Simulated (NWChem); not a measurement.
```json
[
 {"": "A", "SMILES": "O1B(OC1)C", "formula": "C2H5BO2", "geometry optimised at": "PBE0/def2-SVP"},
 {"": "B", "SMILES": "BOC(C)=O", "formula": "C2H5BO2", "geometry optimised at": "PBE0/def2-SVP"},
 {"": "C", "SMILES": "C=CB(O)O", "formula": "C2H5BO2", "geometry optimised at": "PBE0/def2-SVP"},
 {"": "D", "SMILES": "CC(C)=CF", "formula": "C4H7F", "geometry optimised at": "B3LYP/6-31G* (spherical d)"}
]
```

Task: Rank by dipole moment, lowest first, as NWChem gives it at PBE/def2-TZVP. Flexible species stand in one conformer each, which need not be the lowest.

Result: A (0.23 D), C (1.25 D), D (1.54 D), B (2.29 D)
